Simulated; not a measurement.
The numbers below are computed, except where a source is named.
All-electron atom: Tb4+ in [Kr] 4d10 4f7 5p6 5d2 (not the ground configuration). Code: a radial shooting solver on a logarithmic mesh with Libxc functionals. Model: scalar-relativistic Kohn-Sham, PBE, spin-unpolarised, spherical densities, finite nucleus; Fermi nuclear charge, rms radius 5.06 fm.

Unscreened Slater integrals over Kohn-Sham orbitals (eV). Empty in this configuration: 5s.

integral,value
"F0(5d,5d)",13.243
"F2(5d,5d)",7.0739
"F4(5d,5d)",4.7588
"F0(5d,4f)",16.624
"F2(5d,4f)",4.5573
"F4(5d,4f)",2.2803
"G1(5d,4f)",1.9498
"G3(5d,4f)",1.6943
"G5(5d,4f)",1.3220
"F0(5d,5p)",14.787
"F2(5d,5p)",7.5020
"G1(5d,5p)",8.9919
"G3(5d,5p)",5.6255
"F0(5d,4d)",17.019
"F2(5d,4d)",3.7408
"F4(5d,4d)",1.6288
"G0(5d,4d)",0.84313
"G2(5d,4d)",1.0182
"G4(5d,4d)",0.84434
"F0(5d,5s)",15.339
"G2(5d,5s)",5.9951
"F0(4f,4f)",32.818
"F2(4f,4f)",15.786
"F4(4f,4f)",9.9403
"F6(4f,4f)",7.1615
"F0(4f,5p)",20.723
"F2(4f,5p)",7.1761
"G2(4f,5p)",3.4502
"G4(4f,5p)",2.7502
"F0(4f,4d)",35.774
"F2(4f,4d)",17.329
"F4(4f,4d)",11.102
"G1(4f,4d)",20.359
"G3(4f,4d)",12.853
"G5(4f,4d)",9.1065
"F0(4f,5s)",22.858
"G3(4f,5s)",4.0555
"F0(5p,5p)",17.255
"F2(5p,5p)",9.3755
"F0(5p,4d)",21.449
"F2(5p,4d)",6.2400
"G1(5p,4d)",1.7456
"G3(5p,4d)",1.7172
"F0(5p,5s)",18.261
"G1(5p,5s)",12.337
"F0(4d,4d)",39.691
"F2(4d,4d)",20.206
"F4(4d,4d)",13.533
"F0(4d,5s)",23.827
"G2(4d,5s)",2.5578
"F0(5s,5s)",19.535

Derived for the open shells (J is the average intra-shell exchange parameter used in DFT+U). 4f: F4/F2 = 0.630, F6/F2 = 0.454, J = (286 F2 + 195 F4 + 250 F6)/6435 = 1.281 eV. 5d: Racah B = F2/49 - 5 F4/441 = 0.09041 eV, C = 35 F4/441 = 0.3777 eV, C/B = 4.18, F4/F2 = 0.673, J = (F2 + F4)/14 = 0.8452 eV.

The run behind this needed 0.16 s (wall time) on one thread (processor not recorded).
